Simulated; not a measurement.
Several starts with the same atoms were relaxed. [SeOF]+. Multiplicity 1 throughout.

The numbers are results of PBE/def2-TZVP, restricted, not measurements.

```tsv
	start	first stationary point	final structure	point group	ΔE (kcal/mol)
A	bent 120	minimum	same bonds, bent, 107°	Cs	0.0
B	bent 90	minimum	same bonds, bent, 107°	Cs	0.0
C	bent 150	minimum	same bonds, bent, 107°	Cs	0.0
D	linear	saddle of order 2 (C∞v; linear; against the end: F–Se 1.82 against 1.71 Å; sorted bond angles differing by up to 73°)	same bonds, bent, 107°	Cs	0.0
```

A symmetric start tends to keep its symmetry and may stop on a saddle point; such points were followed down their imaginary modes. ΔE is the electronic energy of the final structure above the lowest one found. Bonds are judged by distance (1.2 times the sum of covalent radii, 1.32 for bridging hydrogen, 1.5 where pieces are held stiffly; atoms across a flat four-ring of two O, N, S or halogen bridges, and doubly bridged s-block atoms, are not joined). An optimiser finds the nearest stationary point, so a lower structure may exist.
